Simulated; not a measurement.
Series: Si29H36, core. All species are isolated molecules in the gas phase. Each species was relaxed from one start; no search for lower structures was made at this level. In the def2 sets, heavy atoms carry core potentials.

The HOMO from two functionals at the same geometries (PBE-D3(BJ)/def2-SVP), both: PBE-D3(BJ)/def2-SVP and B3LYP-D3(BJ)/def2-SVP. B3LYP has the VWN-RPA correlation part, as in Gaussian.

```
species                                                      PBE-D3(BJ)/def2-SVP (eV)  B3LYP-D3(BJ)/def2-SVP (eV)
-----------------------------------------------------------  ------------------------  --------------------------
unchanged dot (Si29H36 nanodot)                                                 -6.21                       -6.97
central Si replaced by P+ (PSi28H36+ (central Si replaced))                     -9.07                       -9.81
central Si replaced by Sn (SnSi28H36 (central Si replaced))                     -6.09                       -6.82
central Si replaced by S (SSi28H36 (central Si replaced))                       -5.63                       -6.33
```

Over these rows, drawn at random from the members with no instability flagged (it was tested for open shells, ions and some series alone), PBE minus B3LYP-D3(BJ): mean +0.73 eV, from +0.70 eV to +0.77 eV.
